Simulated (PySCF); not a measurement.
Zero-point energy (kcal/mol) of eight silicon and germanium compounds: PBE-D3(BJ) beside PBE0-D3(BJ), computed with PySCF for isolated molecules in the bases named; differences from unrounded values. The eight are the first of their class met in an unordered collection, after screening for sound electronic states; none was chosen by its value. Each level has its own optimised geometry.

| molecule | basis | PBE0-D3(BJ) | PBE-D3(BJ) | difference |
|---|---|---|---|---|
| difluoromethyl(fluoro)silane (CH3F3Si), SMILES FC(F)[SiH2]F | def2-SVP | 26.81 | … | … |
| CH8ClNSi2, SMILES C[Si@@H](Cl)N[SiH3] | def2-SVP | 56.14 | 54.34 | -1.80 |
| C4H7NSi, SMILES [SiH2](C(C#C)=C)N | def2-SVP | 59.81 | 57.75 | -2.06 |
| GeFCl2Br, SMILES [F][Ge]([Cl])([Cl])[Br] | def2-SVP | 3.99 | … | … |
| CH₈O₂Si₂, SMILES C[Si](O)(O)[SiH3] | def2-SVP | 56.32 | … | … |
| Si(Cl)(Br)(Me)(NH2) (CH5BrClNSi), SMILES Cl[Si](N)(Br)C | def2-SVP | 41.74 | 40.46 | -1.28 |
| C₃H₆O₂Si, SMILES C=COC(=O)[SiH3] | def2-SVP | 51.28 | 49.33 | -1.95 |
| C4H9NSi, SMILES CC#C[SiH2]CN | def2-SVP | 75.06 | 72.47 | -2.59 |

**Question.** Complete the blanks. (Estimate from the structure and the level; the computed values follow.)

**Answer.** 
- difluoromethyl(fluoro)silane (CH3F3Si), SMILES FC(F)[SiH2]F, PBE-D3(BJ): 25.68
- difluoromethyl(fluoro)silane (CH3F3Si), SMILES FC(F)[SiH2]F, difference: -1.13
- GeFCl2Br, SMILES [F][Ge]([Cl])([Cl])[Br], PBE-D3(BJ): 3.78
- GeFCl2Br, SMILES [F][Ge]([Cl])([Cl])[Br], difference: -0.21
- CH₈O₂Si₂, SMILES C[Si](O)(O)[SiH3], PBE-D3(BJ): 54.47
- CH₈O₂Si₂, SMILES C[Si](O)(O)[SiH3], difference: -1.85

PBE-D3(BJ) lies below PBE0-D3(BJ) in 8 and above it in 0 of the eight; the mean signed difference is -1.61 and the largest -2.59 kcal/mol.
